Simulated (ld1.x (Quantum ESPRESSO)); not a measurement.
# Th (Z = 90): TM pseudisation with PW91, scalar-relativistic reference atom.

ld1.x (Quantum ESPRESSO) 7.5 input, shortened:

```
&input
   title='Th', zed=90., rel=1, dft='PW91', iswitch=3,
   config='[Rn] 5f0 6d2 7s1 7p0'
 /
 &inputp
   pseudotype=2, tm=.true., lloc=1,
   nlcc=.true., new_core_ps=.true., rcore=0.60
 /
4
7S  1  0   1.00   0.00  2.70  2.70  0.0
6D  3  2   2.00   0.00  3.45  3.45  0.0
5F  4  3   0.00   0.00  1.30  1.30  0.0
7P  2  1   0.00   0.00  4.20  4.20  0.0
 &test
   configts(1)='5f0 6d2 7s1 7p0'
 /
```

All-electron outer shells of the reference configuration (PW91, scalar-relativistic, ld1.x):

| shell | level (eV) | outermost node (bohr) | outermost maximum (bohr) |
| --- | --- | --- | --- |
| 6s | -51.98 | 0.81 | 1.42 |
| 6p | -29.38 | 0.92 | 1.67 |
| 5f | -9.84 | 0.46 | 1.15 |
| 7s | -9.51 | 1.81 | 3.36 |
| 6d | -8.70 | 1.12 | 2.37 |
| 7p | -5.53 | 2.24 | 4.43 |

Q: Does the generator finish with these settings?

A: Yes, a potential is produced and its reference levels are reproduced.

Q: Estimate the cutoffs (Ry, on a coarse ladder) from which the occupation-weighted sum of valence levels, in a spherical-Bessel basis at the reference potential, stays within 10 and 1 mRy of its value at 400 Ry.

A: 10 Ry and 21 Ry. The cutoffs count occupied waves only; the empty 5f level needs 100 Ry at the loose tolerance.

Q: What does a ghost test show?

A: No extra level below or beside the all-electron valence levels (s, d, f, p tested). The logarithmic derivative shows an extra or strongly shifted pseudo pole above the reference energy (s near 1.17 Ry).

Q: Tests: 5f0 6d2 7s2 7p0; 5f0 6d2 7s0 7p0; 5f0 6d1 7s0 7p0; 5f1 6d2 7s0 7p0; 5f1 6d1 7s2 7p0; 5f0 6d2 7s0 7p2; 5f0 6d2 7s1.5 7p0. Which has the largest error in its energy relative to the reference configuration, and how large is it?

A: 5f1 6d2 7s0 7p0, with -776 meV (all-electron minus pseudo) on +1.06 eV.

Run time: the calculation behind this took 2.4 s (wall time) on one thread (processor not recorded).
